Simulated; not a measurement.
`O[Si](F)(Cl)Cl` + `O[SiH](O)C[SiH](O)Cl` → `O[SiH](Cl)[Si](O)(Cl)Cl` + `O[SiH](O)CF`  (redistribution)

Computed with an electronic-structure code on PBE0-D4/def2-TZVP structures; ΔE is electronic, products minus reactants. CCSD(T)/CBS adds triple-zeta CCSD(T) − MP2 to the extrapolated MP2 energy (def2 sets, frozen cores). DFT in def2-TZVPP. One conformer a species, not always the lowest.

| species | PBE energy (Eh) |
| --- | --- |
| `O[Si](F)(Cl)Cl` | -1385.21482 |
| `O[SiH](O)C[SiH](O)Cl` | -1306.78379 |
| `O[SiH](Cl)[Si](O)(Cl)Cl` | -2111.22117 |
| `O[SiH](O)CF` | -580.67109 |

Task: Work out ΔE.

Result: ΔE = (-2111.22117) + (-580.67109) − (-1385.21482) − (-1306.78379) = 0.10635 Eh = +279.2 kJ/mol. CCSD(T)/CBS gives +316.7 kJ/mol.

Largest T1 diagnostic among the species: 0.011.

In def2-TZVPP, CCSD(T) changes the Hartree–Fock value by +9.9 kJ/mol (the triples alone add +0.2 kJ/mol) and MP2 changes it by +25.5 kJ/mol. The D4 term adds +5.2 kJ/mol with B3LYP and +2.4 kJ/mol with PBE0; it sums over pairs of atoms, weighted by their polarisabilities, and B3LYP, whose exchange is more repulsive, gets the larger term. From PBE to PBE0 (25 % exact exchange), in def2-TZVPP and without D4, ΔE moves by +15.6 kJ/mol.

B3LYP here is the variant with VWN-RPA as its local correlation; programs differ in this.

Wall times of runs on species here (6 to 14 atoms): PBE0-D4/def2-TZVPP single point (4 runs), 1.9 to 9.5 s each on 2 to 4 threads, plus one NVIDIA H100 GPU for 2 of the runs; PBE0-D4/def2-TZVP vibrational analysis, 1.9 min on 2 threads. They ran on AMD EPYC 7R13 or Arm Neoverse V1 (where recorded). Some hosts and some GPUs were shared, and the program was a development build.
